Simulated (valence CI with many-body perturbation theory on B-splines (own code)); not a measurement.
Fl83+: calculated level list

Calculated by valence CI with perturbative core correlation (CI+MBPT): three valence electrons over a frozen Dirac-Fock core [Ar] 3d10, a basis of 11 s, 11 p, 9 d, 7 f, 5 g, 2 h, 1 i functions for each j, with the one-electron correlation potential Σ1 (screened to all orders), the two-electron term Σ2, the three-electron term Σ3, Breit, model QED; selected single and double excitations, second order for the rest (own B-spline code, finite nucleus).

No measured spectrum was set against this ion. As an estimate, large intervals hold to a few tenths of a per cent, small ones and those within an open d or f shell to about a per cent. The start configuration was taken from a lighter ion of the sequence.

Levels 46 to 69 of 69, with energies above the lowest level, (4s^2 4p1/2) J=1/2. "Leading %" is the weight of the configuration and term that name the level; weights of strongly mixed levels are sums over their largest components and can fall short. In the jj column 3d3/2^4 stands for four electrons in 3d with j = 3/2.

```csv
No.,Configuration,Term,J,E (Ry),Leading %,Second component,g,Leading jj
46,4s 4p 4d,4F°,9/2,207.39,100,,1.318,4s 4p3/2 4d5/2 (100 %)
47,4s 4p 4d,2D°,5/2,208.87,45,40 % 4s 4p 4d 4P°,1.348,4s 4p3/2 4d5/2 (100 %)
48,4s 4p 4d,2F°,7/2,209.51,49,38 % 4s 4p 4d 4D°,1.248,4s 4p3/2 4d5/2 (99 %)
49,4s 4p 4d,2D°,3/2,209.73,46,35 % 4s 4p 4d 2P°,1.119,4s 4p3/2 4d5/2 (99 %)
50,4p2 4d,2F,5/2,210.38,47,40 % 4p2 4d 4F,0.951,4p1/2 4p3/2 4d3/2 (97 %)
51,4s 4p 4d,2F°,7/2,210.51,63,28 % 4s 4p 4d 4D°,1.218,4s 4p3/2 4d5/2 (100 %)
52,4p2 4d,4F,3/2,210.71,42,25 % 4p2 4d 4D,0.888,4p1/2 4p3/2 4d3/2 (100 %)
53,4p2 4d,4D,1/2,210.76,80,16 % 4p2 4d 2P,0.170,4p1/2 4p3/2 4d3/2 (100 %)
54,4s 4p 4d,2P°,1/2,211.16,82,9 % 4s 4p 4d 4D°,0.750,4s 4p3/2 4d5/2 (99 %)
55,4p2 4d,2G,7/2,211.27,57,25 % 4p2 4d 2F,1.002,4p1/2 4p3/2 4d3/2 (99 %)
56,4s 4p 4d,2P°,3/2,211.65,72,11 % 4s 4p 4d 4P°,1.304,4s 4p3/2 4d5/2 (100 %)
57,4s 4p 4d,2D°,5/2,212.04,60,23 % 4s 4p 4d 2F°,1.113,4s 4p3/2 4d5/2 (99 %)
58,4p2 4d,2D,3/2,213.02,41,27 % 4p2 4d 2P,1.152,4p1/2 4p3/2 4d3/2 (97 %)
59,4p2 4d,2D,5/2,213.12,37,18 % 4p2 4d 2F,1.128,4p1/2 4p3/2 4d3/2 (96 %)
60,4p2 4d,2P,1/2,213.25,38,33 % 4p2 4d 4P,1.679,4p1/2 4p3/2 4d3/2 (96 %)
61,4s 4d2,4F,3/2,218.07,71,23 % 4s 4d2 2D,0.529,4s 4d3/2^2 (97 %)
62,4s 4d2,4F,5/2,219.01,36,28 % 4s 4d2 2F,1.039,4s 4d3/2^2 (94 %)
63,4s 4d2,4P,1/2,219.92,47,35 % 4s 4d2 2S,2.081,4s 4d3/2^2 (95 %)
64,4p2 4d,4D,7/2,224.49,49,34 % 4p2 4d 4F,1.300,4p1/2 4p3/2 4d5/2 (99 %)
65,4p2 4d,2G,9/2,224.88,63,32 % 4p2 4d 4F,1.168,4p1/2 4p3/2 4d5/2 (95 %)
66,4p2 4d,2P,3/2,225.36,50,22 % 4p2 4d 4P,1.316,4p1/2 4p3/2 4d5/2 (98 %)
67,4p2 4d,2D,5/2,225.53,39,28 % 4p2 4d 2F,1.094,4p1/2 4p3/2 4d5/2 (96 %)
68,4p2 4d,4P,5/2,226.68,45,27 % 4p2 4d 2D,1.291,4p1/2 4p3/2 4d5/2 (98 %)
69,4p2 4d,2F,7/2,226.76,65,18 % 4p2 4d 4F,1.130,4p1/2 4p3/2 4d5/2 (94 %)
```

The calculation behind this took 83 s (wall time) on one thread of Intel Xeon 6975P-C (Granite Rapids). The host was shared with other jobs.
